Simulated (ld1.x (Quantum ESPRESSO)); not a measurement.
# PBEsol RRKJ dataset for gadolinium, scalar-relativistic all-electron reference.

* Element: Gd
* Generator: ld1.x (Quantum ESPRESSO) 7.5
* Type: norm-conserving RRKJ (Kleinman–Bylander form)
* Functional: PBEsol
* Relativity: scalar-relativistic
* Frozen core: [Kr] 4d10
* Valence charge: 18
* Reference configuration: 4f7 5s2 5p6 5d1 6s2 6p0
* Partial waves: 5p (bound): rc 1.45 bohr; 5d (bound): rc 3.55 bohr; 4f (bound): rc 0.75 bohr; 5s (bound): rc 1.95 bohr
* Local potential: the s channel
* Core correction: none

Occupied shells without a wave of their own: 6s. They enter only through the test configuration that unscreens the potential.

All-electron outer shells of the reference configuration (PBEsol, scalar-relativistic, ld1.x):

| shell | level (eV) | outermost node (bohr) | outermost maximum (bohr) |
| --- | --- | --- | --- |
| 4p | -276.08 | 0.29 | 0.54 |
| 4d | -147.59 | 0.27 | 0.56 |
| 5s | -49.77 | 0.65 | 1.20 |
| 5p | -27.28 | 0.70 | 1.35 |
| 4f | -8.73 | – | 0.56 |
| 6s | -4.15 | 1.60 | 3.37 |
| 5d | -2.56 | 0.79 | 1.97 |
| 6p | -1.31 | 1.92 | 4.55 |

Question: Does this generation succeed?

Answer: No. ld1.x (Quantum ESPRESSO) 7.5 stopped with "compute_phi: phi has nodes before r_c": the RRKJ expansion in Bessel functions gave a pseudo-wave with a node inside its radius. Before that it printed "This function has    1 nodes for 0 < r <    1.442".

Time and hardware: the calculation behind this lasted 0.66 s of wall time on one thread (processor not recorded).
